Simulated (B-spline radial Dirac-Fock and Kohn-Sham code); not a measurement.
Binding energies of Mn⁴⁺

System: manganese as Mn⁴⁺ in the configuration [Ar] 3d3, inside a Watson sphere of charge -4 and radius 1.6 Å (a model of the Madelung potential; inside it an electron's potential energy is raised by 36.0 eV); nuclear rms radius 3.7057 fm (A = 55).

Input file task.json (cfg lists n, l and occupation; rrms is the nuclear radius in fm):

```json
{"items": [{
  "Z": 25,
  "q": 4,
  "cfg": [[1, 0, 2], [2, 0, 2], [2, 1, 6], [3, 0, 2], [3, 1, 6], [3, 2, 3]],
  "A": 55,
  "rrms": 3.7057,
  "watson": [-4, 1.6],
  "do": ["binding"]
}]}
```

Command: `python xray_run.py task.json out`

The computed values come from a radial finite-basis atomic code: ΔSCF Dirac-Fock with Breit, self-energy and vacuum polarisation, finite nucleus, configuration average. No correlation. Energies are counted from the vacuum level.

All terms are in eV, carry their sign (relaxation lowers the binding energy) and add up to the binding energy; ⟨r⟩ is the mean radius of the orbital in the initial state.

| subshell | −ε (Koopmans) | relaxation | Gaunt | retardation | QED | binding energy | ⟨r⟩ (bohr) |
| --- | --- | --- | --- | --- | --- | --- | --- |
| 1s | 6626.0 | -35.94 | -7.29 | 0.44 | -3.14 | 6580.1 | 0.061 |
| 2s | 829.7 | -13.24 | -0.44 | 0.01 | -0.31 | 815.7 | 0.277 |
| 2p1/2 | 710.2 | -14.78 | -0.84 | 0.08 | 0.05 | 694.7 | 0.244 |
| 2p3/2 | 699.6 | -14.60 | -0.57 | 0.09 | 0.02 | 684.5 | 0.247 |
| 3s | 127.3 | -2.27 | -0.05 | 0.00 | -0.05 | 125.0 | 0.833 |
| 3p1/2 | 89.42 | -2.16 | -0.09 | 0.01 | 0.01 | 87.18 | 0.868 |
| 3p3/2 | 87.98 | -2.12 | -0.05 | 0.01 | 0.00 | 85.83 | 0.875 |
| 3d | 35.67 | -1.74 | 0.01 | 0.00 | 0.00 | 33.94 | 0.963 |

For the deepest level, K (1s), the Breit terms make up -0.104 % of the binding energy, QED -0.048 % and orbital relaxation -0.546 %.
